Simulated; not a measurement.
One geometry of Ta(NEt)F3 (C2H5F3NTa), several levels of theory.

```yaml
crystal:
  periodic: [false, false, false]
  atoms:
    - {symbol: Ta, position_ang: [0.485188, 0.035924, -2.160988]}
    - {symbol: N, position_ang: [0.517259, 0.011224, -0.388699]}
    - {symbol: C, position_ang: [0.473023, -0.009269, 1.040646]}
    - {symbol: C, position_ang: [-0.959018, -0.033306, 1.584022]}
    - {symbol: H, position_ang: [1.033760, -0.897944, 1.413237]}
    - {symbol: H, position_ang: [1.013306, 0.881307, 1.438096]}
    - {symbol: H, position_ang: [-0.956721, -0.048694, 2.692832]}
    - {symbol: H, position_ang: [-1.521093, 0.862188, 1.250402]}
    - {symbol: H, position_ang: [-1.500511, -0.931830, 1.225443]}
    - {symbol: F, position_ang: [2.297240, 0.047549, -2.731032]}
    - {symbol: F, position_ang: [-0.444267, 1.615860, -2.659900]}
    - {symbol: F, position_ang: [-0.438156, -1.533011, -2.704070]}
basis:
  gaussian: {orbitals: def2-TZVPD, initial_orbitals: start.molden}
hamiltonian: {xc: r2scan, dispersion: d4}
scf: {omitted_lower_state_checks: [starts]}
output: {orbitals: {seedname: orbitals}}
```

The file start.molden holds the orbitals of an earlier run on this structure, at another level or in another basis.

```sh
$ dft run in.yaml --threads 4 --pin off --events-out ev --progress --plain --max-ram 8704MiB
```

Shortened log:

```
Functional definition: r2SCAN
1739 factors; their error is unknown
mean field evaluation 1: about -13355.4642 eV, gradient 9.2e0 eV
mean field evaluation 2: about -13355.6351 eV, gradient 1.8e-1 eV
mean field evaluation 4: about -13355.6044 eV, gradient 5.7e-4 eV
mean field -13355.60436601 eV, -490.8094076971 hartree, gradient 1.3e-5 eV, S^2 0.000000; 0 other end points of the search recorded, 0 dependent functions left out
reference -13355.60439068 eV, -490.8094086037 hartree; 32, 32 occupied and 287, 287 virtual orbitals, 1739 factors
Total energy: -13355.66844222 eV, -490.8117624542 hartree
Checks for a lower state left out: starts
```

Run time 9.5 s (4 threads of Arm Neoverse V1 on a shared host).

First input, but with `gaussian: {orbitals: def2-SVP, initial_orbitals: start.molden}`, `hamiltonian: {xc: pbe0, dispersion: d4}` (abridged; 2.5 s):

```
Functional definition: PBE0
mean field -13333.02428604 eV, -489.9796050635 hartree, gradient 1.2e-5 eV, S^2 0.000000
Total energy: -13333.23695124 eV, -489.9874203655 hartree
Checks for a lower state left out: starts
```

First input, but with `hamiltonian: {xc: pbe0, dispersion: d4}` (abridged; 7.5 s):

```
Functional definition: PBE0
mean field -13347.48445097 eV, -490.5110063234 hartree, gradient 2.0e-5 eV, S^2 0.000000
Total energy: -13347.69712287 eV, -490.5188218713 hartree
Checks for a lower state left out: starts
```

The first input with `gaussian: {orbitals: def2-TZVP, initial_orbitals: start.molden}`, `hamiltonian: {xc: pbe}`, `correlation: {method: rpa}` and without the key `output` (abridged; 9.5 s):

```
Functional definition: PBE
mean field -13348.71030813 eV, -490.5560557429 hartree, gradient 6.6e-6 eV, S^2 0.000000
6 core orbitals not correlated: weight in the atoms' cores, before any rotation towards them, 1.000 or more for the frozen orbitals, at most 0.000 for the correlated occupied ones
Total energy: -13349.76069552 eV, -490.5946567674 hartree
Checks for a lower state left out: starts
```

The first input with `gaussian: {orbitals: def2-TZVP, initial_orbitals: start.molden}`, `correlation: {method: mp2}` and without the key `hamiltonian` (abridged; 4.8 s):

```
Functional definition: HF
mean field -13285.31259337 eV, -488.2262326981 hartree, gradient 9.6e-6 eV, S^2 0.000000
6 core orbitals not correlated: weight in the atoms' cores, before any rotation towards them, 1.000 or more for the frozen orbitals, at most 0.000 for the correlated occupied ones
second order -45.21497652 eV of doubles, -0.00000000 eV of singles
Total energy: -13330.52756989 eV, -489.8878524374 hartree
Checks for a lower state left out: starts
```

As the first input, with `gaussian: {orbitals: def2-SVP, initial_orbitals: start.molden}`, `correlation: {method: ccsd_t}` and without the key `hamiltonian` (abridged; 60 s):

```
Functional definition: HF
mean field -13270.48523909 eV, -487.6813374787 hartree, gradient 4.1e-6 eV, S^2 0.000000
6 core orbitals not correlated: weight in the atoms' cores, before any rotation towards them, 1.000 or more for the frozen orbitals, at most 0.000 for the correlated occupied ones
second order -35.82519698 eV of doubles, -0.00000000 eV of singles
cycle   1  -34.46261173 eV  change     1.4e0 eV  update   2.3e-1
cycle   2  -35.62759793 eV  change    -1.2e0 eV  update   1.1e-1
cycle   3  -35.93982624 eV  change   -3.1e-1 eV  update   3.4e-2
cycle   4  -35.95585560 eV  change   -1.6e-2 eV  update   1.1e-2
cycle   5  -35.94370967 eV  change    1.2e-2 eV  update   3.0e-3
cycle   6  -35.94398308 eV  change   -2.7e-4 eV  update   1.3e-3
cycle   7  -35.94415367 eV  change   -1.7e-4 eV  update   6.3e-4
cycle   8  -35.94391275 eV  change    2.4e-4 eV  update   2.6e-4
cycle   9  -35.94393954 eV  change   -2.7e-5 eV  update   1.1e-4
cycle  10  -35.94401104 eV  change   -7.2e-5 eV  update   4.5e-5
cycle  11  -35.94394494 eV  change    6.6e-5 eV  update   1.6e-5
cycle  12  -35.94394613 eV  change   -1.2e-6 eV  update   7.4e-6
perturbative correction -1.18740015 eV, -0.0436361507 hartree
Total energy: -13307.61658537 eV, -489.0458892860 hartree
Checks for a lower state left out: starts
```

Geometry: PBE-D4/def2-SVP.

In the def2 sets Ta takes a core potential; there is no spin–orbit coupling. Correlated methods freeze 6 core orbitals; core or outer-core shells of Ta are correlated, in sets that lack core-valence functions.
